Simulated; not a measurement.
```yaml
crystal:
  periodic: [false, false, false]
  atoms:
    - {symbol: Hf, position_ang: [-0.786373, -0.510668, -0.007916]}
    - {symbol: O, position_ang: [-1.377459, -0.819535, 1.818732]}
    - {symbol: C, position_ang: [-1.579160, -1.228224, 3.135522]}
    - {symbol: C, position_ang: [-0.484916, -0.713631, 4.070801]}
    - {symbol: H, position_ang: [-2.575476, -0.866764, 3.490274]}
    - {symbol: H, position_ang: [-1.616882, -2.344200, 3.181248]}
    - {symbol: H, position_ang: [-0.672070, -1.038464, 5.115381]}
    - {symbol: H, position_ang: [0.509700, -1.096003, 3.760593]}
    - {symbol: H, position_ang: [-0.444700, 0.395682, 4.053848]}
    - {symbol: O, position_ang: [1.138822, 0.049790, 0.326959]}
    - {symbol: C, position_ang: [2.179924, -0.518199, 1.073612]}
    - {symbol: C, position_ang: [3.489200, -0.541880, 0.285903]}
    - {symbol: H, position_ang: [2.336016, 0.060666, 2.019466]}
    - {symbol: H, position_ang: [1.934257, -1.562678, 1.395219]}
    - {symbol: H, position_ang: [4.318762, -0.960653, 0.892957]}
    - {symbol: H, position_ang: [3.386200, -1.162531, -0.628822]}
    - {symbol: H, position_ang: [3.774351, 0.483045, -0.030536]}
    - {symbol: O, position_ang: [-2.491106, 0.166034, -0.898677]}
    - {symbol: C, position_ang: [-3.075831, 1.403714, -0.674315]}
    - {symbol: C, position_ang: [-1.995147, 2.484778, -0.730121]}
    - {symbol: O, position_ang: [-0.858255, 1.931179, -0.048487]}
    - {symbol: C, position_ang: [0.189554, 2.860529, 0.208081]}
    - {symbol: H, position_ang: [-3.575996, 1.448838, 0.327679]}
    - {symbol: H, position_ang: [-3.861135, 1.646644, -1.432110]}
    - {symbol: H, position_ang: [-2.314423, 3.429786, -0.234786]}
    - {symbol: H, position_ang: [-1.700568, 2.719958, -1.781465]}
    - {symbol: H, position_ang: [0.492505, 3.379314, -0.729969]}
    - {symbol: H, position_ang: [-0.136196, 3.620927, 0.951529]}
    - {symbol: H, position_ang: [1.036825, 2.262986, 0.590228]}
    - {symbol: O, position_ang: [-0.612565, -2.412241, -0.628729]}
    - {symbol: C, position_ang: [-0.352750, -2.810841, -1.940185]}
    - {symbol: C, position_ang: [0.596148, -1.813785, -2.599734]}
    - {symbol: O, position_ang: [0.057309, -0.513351, -2.317238]}
    - {symbol: C, position_ang: [0.846374, 0.558530, -2.813850]}
    - {symbol: H, position_ang: [-1.295929, -2.866542, -2.538495]}
    - {symbol: H, position_ang: [0.114880, -3.824436, -1.978682]}
    - {symbol: H, position_ang: [0.667453, -1.962210, -3.702159]}
    - {symbol: H, position_ang: [1.619606, -1.887546, -2.161552]}
    - {symbol: H, position_ang: [1.836486, 0.591321, -2.308746]}
    - {symbol: H, position_ang: [0.982479, 0.465101, -3.913735]}
    - {symbol: H, position_ang: [0.300106, 1.495560, -2.597723]}
basis:
  gaussian: {orbitals: def2-SVPD, fitting: {mean_field: def2-universal-jkfit}}
hamiltonian: {xc: {name: r2SCANh}, pseudopotentials: {relativity: scalar}}
scf: {omitted_lower_state_checks: [starts]}
```

```sh
$ dft run in.yaml --threads 2 --pin off --events-out ev --progress --plain --max-ram 20480MiB --backend cuda --devices 0, --max-vram 18GiB
```

Shortened log:

```
Functional definition: r2SCANh
1871 factors; integrals over basis functions are off by at most 2.4e-1 eV
mean field evaluation 1: about -24308.2118 eV, gradient 1.2e2 eV
mean field evaluation 2: about -24224.0201 eV, gradient 2.4e2 eV
mean field evaluation 4: about -24338.4762 eV, gradient 1.5e1 eV
mean field evaluation 8: about -24338.9286 eV, gradient 6.0e-1 eV
mean field evaluation 16: about -24338.9386 eV, gradient 6.5e-4 eV
mean field -24338.93856537 eV, -894.4394947524 hartree, gradient 2.8e-5 eV, S^2 0.000000; 0 other end points of the search recorded, 0 dependent functions left out
reference -24338.93859144 eV, -894.4394957103 hartree; 72, 72 occupied and 493, 493 virtual orbitals, 1871 factors
Total energy: -24338.93859144 eV, -894.4394957103 hartree
Relativity: scalar
Checks for a lower state left out: starts
```

Run time 7.5 s (2 threads of AMD EPYC 7R13 on a shared host and a share (18 GiB) of an NVIDIA H100 80GB HBM3), peak host memory 1.1 GiB.

In the def2 sets Hf takes a core potential; there is no spin–orbit coupling.
